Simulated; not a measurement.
Someone proposes this structure and relaxes it. CH12Si4 (intended: SMILES C[Si]([SiH3])([SiH3])[SiH3]), H9 moved onto Si5.

```xyz
17

C     -0.2516    -0.0943     1.8016
Si    -0.0755     0.1655    -0.0375
Si    -0.0794     2.3499    -0.4886
Si    -1.7779    -0.8106    -1.0977
Si     1.8428    -0.7301    -0.7396
H     -1.2063     0.3521     2.1477
H     -0.2493    -1.1813     2.0228
H      0.5963     0.3922     2.3260
H      1.1657    -0.5309     0.5499
H     -1.3464     2.9374    -0.0293
H      1.0461     2.9905     0.2073
H     -3.0409    -0.2156    -0.6370
H     -1.7707    -2.2509    -0.8029
H     -1.6303    -0.6005    -2.5453
H      1.8414    -2.1706    -0.4456
H      2.9638    -0.0822    -0.0431
H      1.9724    -0.5204    -2.1889
```
Charge 0, spin multiplicity 1.

Question: What does the optimisation end at, by PBE0/def2-TZVP, restricted?

Answer: After 35 energy evaluations the energy has fallen by 74.8 kcal/mol and it ends as a complex of CH8Si3 + H4Si (closest contact H7···H9 2.9 Å). Against the start: No longer counted as bonds: Si2–Si5 (2.23 → 3.81 Å), Si2–H9 (1.54 → 3.10 Å). Newly counted as bonds: Si2–H10 (3.05 → 1.66 Å). The end point (C1): very flat minimum (lowest mode 16 cm⁻¹; its symmetry is not resolved).

Final geometry:
```xyz
17

C     -0.7039     0.3359     2.0695
Si    -0.5664     0.7234     0.2372
Si     0.5240     2.4315    -0.7371
Si    -2.0924    -0.5427    -1.0223
Si     2.4838    -1.2418    -0.9224
H     -1.7397     0.3827     2.4132
H     -0.3398    -0.6807     2.2459
H     -0.0963     1.0277     2.6546
H      1.5219    -1.5608     0.1680
H     -1.0990     2.2620    -0.0600
H      0.9492     2.7992     0.6838
H     -3.4513    -0.5497    -0.4119
H     -1.6134    -1.9516    -1.0852
H     -2.1799    -0.0029    -2.4042
H      3.4516    -2.3625    -1.0458
H      3.2088     0.0086    -0.5866
H      1.7430    -1.0781    -2.1969
```

Another start of this set ends 54.5 kcal/mol lower at this level (the intended structure, SMILES C[Si]([SiH3])([SiH3])[SiH3]; C3v). Distances between the pieces and their soft modes are only loosely converged. Bonds are judged by distance (1.2 times the sum of covalent radii, 1.32 for bridging hydrogen, 1.5 where pieces are held stiffly; atoms across a flat four-ring of two O, N, S or halogen bridges, and doubly bridged s-block atoms, are not joined).
